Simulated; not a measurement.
Values are calculated unless marked as measured or tabulated.
Ionisation of the radon ion Rn+, [Hg] 6p5, to Rn2+, [Hg] 6p4, under several functionals. Scalar-relativistic Kohn-Sham, spin-polarised, spherical densities, finite nucleus; open shells are filled with parallel spins first (spin-orbit coupling, left out, can overturn this in heavy ions); a radial shooting solver on a logarithmic mesh with Libxc functionals.

functional	E(Rn+) (hartree)	Exc (hartree)	IE (eV)	-e(HOMO) (eV)	<r> HOMO (bohr)	IE error (eV)
LDA (Slater exchange, Perdew-Wang correlation)	-23534.7540	-407.0099	20.142	15.873	2.349	+1.152
HCTH/407	-23559.7777	-432.4255	19.857	15.695	2.351	+0.867
revPBE	-23547.4079	-419.6035	19.710	15.532	2.352	+0.720
B86b exchange with PBE correlation	-23548.5104	-420.6935	19.820	15.616	2.352	+0.830
TASK exchange with Perdew-Wang LDA correlation	-23547.5819	-416.6031	20.129	16.136	2.316	+1.139
exchange-only B88	-23543.4450	-415.5705	18.677	14.534	2.374	-0.313
PBEsol	-23540.9144	-413.1293	19.849	15.644	2.347	+0.859

NIST Atomic Spectra Database: 19.0 eV (theoretical). Closest: exchange-only B88. The Delta-SCF values span 1.47 eV, the total energies 25.02 hartree. The highest occupied level is 6p. Open shells are spherical and high-spin; term and fine-structure splittings are not resolved. Spin-orbit splitting is averaged out at the scalar-relativistic level.

Run times: 14 timed runs behind this took 0.29 to 0.4 s of wall time each (median 0.33 s), on one thread (processor not recorded).
